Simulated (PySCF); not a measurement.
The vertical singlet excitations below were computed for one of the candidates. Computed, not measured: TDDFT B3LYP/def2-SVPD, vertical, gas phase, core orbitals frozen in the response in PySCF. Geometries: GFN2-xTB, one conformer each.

```tsv
state	E (eV)	f	main configurations (H = HOMO, L = LUMO)
S1	4.90	0.0056	H→L+1 (68%), H→L (24%)
S2	5.11	0.0024	H→L (71%), H→L+1 (25%)
S3	5.53	0.0016	H→L+2 (85%)
S4	5.68	0.0027	H-1→L (86%)
S5	5.72	0.0014	H→L+3 (90%)
S6	5.82	0.028	H-1→L+1 (74%), H→L+4 (13%)
S7	5.94	0.0022	H→L+4 (69%), H-1→L+1 (15%)
S8	6.01	0.0016	H-2→L (83%), H-1→L+2 (9%)
```

Question: Which structure fits?
A. `C[P@H](=S)CCC#N`
B. `CS[SiH2]P[SiH2]P`
C. `CN(C)[SiH2]S`

Answer: B. Its S1, at 4.90 eV, is the lowest among the candidates; the nearest of the others has S1 at 5.33 eV. S1 is HOMO→LUMO+1 (68%), HOMO→LUMO (24%). Löwdin shares by element: HOMO sulfur 68%, carbon 10%, silicon 9% or more; LUMO silicon 31%, phosphorus 15% or more, sulfur 13% (atoms not listed hold the other 41%). At the same level the other candidates give, for their lowest levels:
- `C[P@H](=S)CCC#N`: 5.54 eV (f 0.003); 5.58 eV (f 0.008); 5.67 eV (f 0.016); 5.77 eV (f 0.046); 5.89 eV (f 0.025); T1 5.18 eV; HOMO -6.63, LUMO -0.24 eV
- `CN(C)[SiH2]S`: 5.33 eV (f 0.012); 5.50 eV (f 0.008); 5.89 eV (f 0.006); 5.92 eV (f 0.023); 6.11 eV (f 0.006); T1 5.18 eV; HOMO -6.35, LUMO -0.04 eV

Shape of the structure used: `[CH3:1][S:2][SiH2:3][PH:4][SiH2:5][PH2:6]`: C1–S2–Si3–P4 21°, S2–Si3–P4–Si5 -170°, Si3–P4–Si5–P6 -53°, H–P6–Si5–P4 -61°, H–P6–Si5–P4 -155°.
Triplets come from the Tamm–Dancoff approximation.

Run times: 3 timed runs behind this (TDDFT B3LYP/def2-SVPD; inputs of 14 to 16 atoms) took 60 to 77 s of wall time each, on one thread of Arm Neoverse N1 or Intel Xeon at 2.5 GHz (where recorded). Some hosts were shared with other jobs, which can slow a run.
